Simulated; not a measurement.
All-electron atom: Bh I in [Rn] 5f12 6d7 7s2 (not the ground configuration).

Method: Dirac Kohn-Sham, PBE, spin-unpolarised, spherical densities, finite nucleus; open shells fill j = l - 1/2 first; Fermi nuclear charge, rms radius 5.97 fm (estimated from 0.836 A^(1/3) + 0.57 fm); computed with a radial shooting solver on a logarithmic mesh with Libxc functionals.

Energy parts (eV):
total: -1137170.76
kinetic: 1547317.12
electron-nucleus: -3077846.64
Hartree: 410768.07
exchange-correlation: -17409.31

Orbitals (lengths in bohr, moments of r in powers of bohr):
| orbital | occ. | eigenvalue (eV) | <1/r> | <r^4> | <r> |
|---|---|---|---|---|---|
| 1s1/2 | 2 | -169259.9 | 166.1 | 8.338e-08 | 0.01070 |
| 2s1/2 | 2 | -33646.89 | 43.79 | 0.00001033 | 0.04394 |
| 2p1/2 | 2 | -32706.47 | 44.11 | 5.528e-06 | 0.03454 |
| 2p3/2 | 4 | -24316.38 | 27.22 | 0.00001446 | 0.04705 |
| 3s1/2 | 2 | -8901.911 | 15.53 | 0.0003693 | 0.1157 |
| 3p1/2 | 2 | -8449.689 | 15.52 | 0.0003015 | 0.1074 |
| 3p3/2 | 4 | -6442.695 | 11.02 | 0.0006033 | 0.1297 |
| 3d3/2 | 4 | -5733.577 | 10.92 | 0.0003669 | 0.1108 |
| 3d5/2 | 6 | -5371.338 | 10.19 | 0.0004402 | 0.1171 |
| 4s1/2 | 2 | -2479.710 | 6.638 | 0.007018 | 0.2487 |
| 4p1/2 | 2 | -2262.408 | 6.549 | 0.006839 | 0.2446 |
| 4p3/2 | 4 | -1701.236 | 5.015 | 0.01249 | 0.2859 |
| 4d3/2 | 4 | -1361.379 | 4.846 | 0.01206 | 0.2780 |
| 4d5/2 | 6 | -1266.480 | 4.585 | 0.01402 | 0.2893 |
| 4f5/2 | 6 | -819.4128 | 4.364 | 0.01201 | 0.2695 |
| 4f7/2 | 8 | -792.0474 | 4.266 | 0.01288 | 0.2748 |
| 5s1/2 | 2 | -617.7427 | 3.051 | 0.1061 | 0.4968 |
| 5p1/2 | 2 | -523.4354 | 2.945 | 0.1180 | 0.5072 |
| 5p3/2 | 4 | -368.5480 | 2.354 | 0.2156 | 0.5901 |
| 5d3/2 | 4 | -230.5556 | 2.147 | 0.2996 | 0.6308 |
| 5d5/2 | 6 | -207.9114 | 2.040 | 0.3523 | 0.6568 |
| 5f5/2 | 6 | -48.5857 | 1.637 | 0.9633 | 0.7970 |
| 5f7/2 | 6 | -44.2494 | 1.596 | 1.070 | 0.8162 |
| 6s1/2 | 2 | -104.0193 | 1.334 | 2.037 | 1.038 |
| 6p1/2 | 2 | -71.9816 | 1.221 | 2.876 | 1.121 |
| 6p3/2 | 4 | -42.1510 | 0.9614 | 6.416 | 1.361 |
| 6d3/2 | 4 | -7.1828 | 0.6767 | 35.67 | 1.928 |
| 6d5/2 | 3 | -5.1282 | 0.6198 | 54.59 | 2.106 |
| 7s1/2 | 2 | -7.5892 | 0.4574 | 125.2 | 2.791 |

The highest occupied level is 6d5/2 at -5.128 eV. Summed over all electrons, <r^2> = 84.25 bohr^2, which gives a Langevin (diamagnetic) susceptibility term of -66.7 x 10^-6 cm^3/mol. The electron density at the nucleus is 2.245e+07 e/bohr^3.

Timing: the run behind this took 0.31 s of wall time on one thread (processor not recorded).
